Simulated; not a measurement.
## Reading a saddle point

A first-order saddle point of C5H15OSn, doublet, PBE0-D4/def2-TZVP, with one imaginary mode of 1449i cm⁻¹:

H1  (0.272, -1.301, 1.148)
C2  (-0.419, -1.511, 0.120)
Sn3  (-0.697, 0.502, -0.563)
C4  (-1.869, 0.490, -2.365)
C5  (-1.694, 1.594, 0.984)
C6  (1.246, 1.326, -0.938)
O7  (1.058, -1.143, 2.115)
C8  (2.297, -1.650, 1.749)
H9  (-1.301, -2.037, 0.486)
H10  (0.185, -2.160, -0.515)
H11  (-2.845, 0.042, -2.177)
H12  (-2.013, 1.511, -2.720)
H13  (-1.362, -0.084, -3.142)
H14  (-2.696, 1.193, 1.148)
H15  (-1.125, 1.507, 1.910)
H16  (-1.778, 2.648, 0.717)
H17  (1.771, 0.740, -1.693)
H18  (1.164, 2.355, -1.291)
H19  (1.828, 1.317, -0.016)
H20  (2.976, -1.434, 2.584)
H21  (2.714, -1.166, 0.855)
H22  (2.290, -2.738, 1.601)
(Å)

Basis: def2-TZVPP and def2-QZVPP; cores frozen in the correlated methods; orbitals are unrestricted. Filled d shells of the heavier atoms are correlated. Core potentials replace the inner electrons of the atoms past krypton. The def2 sets are not built for correlating such inner shells, so the correlated values are less sure here. Extrapolation: Hartree–Fock as exp(−7.88 √X), correlation as X^−2.97.

Which contacts change along the imaginary mode, and what lies on either side? (Judge from chemistry; the calculation decides.)

By the calculation: The step is C₄H₁₂Sn ([CH3][Sn]([CH3])([CH3])[CH3]) + CH₃O ([CH3][O]) → C₄H₁₁Sn ([CH2][Sn]([CH3])([CH3])[CH3]) + CH₄O ([CH3][OH]), with the molecules in contact on both sides. Shortening one way: H1–O7; lengthening the same way: H1–C2.
```tsv
pair	one side (Å)	saddle (Å)	other side (Å)
H1–O7	2.64	1.26	0.97
H1–C2	1.09	1.26	2.19
```

Which side is lower, and how far does the saddle lie above each? (Judge from chemistry; the value comes from the calculation.)

Computed: The side with H1–O7 short is lower by 0.238 eV; the saddle lies 0.737 eV above it and 0.498 eV above the other (CCSD(T) at an estimated basis limit (MP2 extrapolated from triple and quadruple zeta, plus CCSD(T) − MP2 in triple zeta); electronic energies).

T1 diagnostic: at most 0.016. ⟨S²⟩ of the unrestricted Hartree–Fock references: 0.76 to 0.79 (a pure state has 0.75).

Labels in which every atom is bracketed show which atoms are joined, not bond orders.

For scale, one of the runs: CCSD(T)/def2-TZVPP, 446 basis functions, launched by `dft run in.yaml --threads 11 --pin off --events-out ev --progress --plain --max-ram 174080MiB --backend cuda --devices 0, --max-vram 75GiB`. The run took 120 s on 11 CPU threads of an AMD EPYC 7R13 and one NVIDIA H100 (shared host), with 2.1 GiB of host memory at its peak.
